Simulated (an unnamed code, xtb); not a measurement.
One start relaxed at several levels (xtb for GFN2-xTB, else the unnamed code in def2-TZVP; correlated levels with the program's default frozen cores; the unnamed code runs restricted): CH4Cl2Si (intended: SMILES [SiH3]C(Cl)Cl), every atom displaced at random, sigma 0.10 A.

```xyz
8

Si     0.3479    -0.8080     0.5478
C     -0.3355     0.5522    -0.6992
Cl     1.1834     1.7670    -0.8867
Cl    -1.6526     1.5202    -0.1099
H      0.4761     0.0186     1.9225
H      1.2663    -1.5154     0.1099
H     -0.9385    -1.5761     0.7570
H     -0.3472     0.0416    -1.6414
```
Charge 0, spin multiplicity 1.

MP2 started from a stationary point reached with PBE0/def2-TZVP. Bonds are judged by distance (1.2 times the sum of covalent radii, 1.32 for bridging hydrogen, 1.5 where pieces are held stiffly; atoms across a flat four-ring of two O, N, S or halogen bridges, and doubly bridged s-block atoms, are not joined).

```tsv
level	first stationary point	lowering from it (kcal/mol)	final structure	point group	C–Cl bonds (Å)	C–Si bonds (Å)	C–H bonds (Å)	lowest mode (cm⁻¹)	rough cost (core-s, shared machine)
GFN2-xTB	minimum	0.0	same bonds	Cs	1.778	1.927	1.089	122	-
PBE	minimum	0.0	same bonds	Cs	1.796	1.909	1.096	141	100
PBE0	minimum	0.0	same bonds	Cs	1.777	1.898	1.088	146	200
MP2	minimum	0.0	same bonds	Cs	___	___	1.089	___	600 (from a pre-relaxed start)
```

Q: Estimate the withheld MP2 entries.

A: 
- MP2, C–Cl bonds (Å): 1.780
- MP2, C–Si bonds (Å): 1.901
- MP2, lowest mode (cm⁻¹): 156
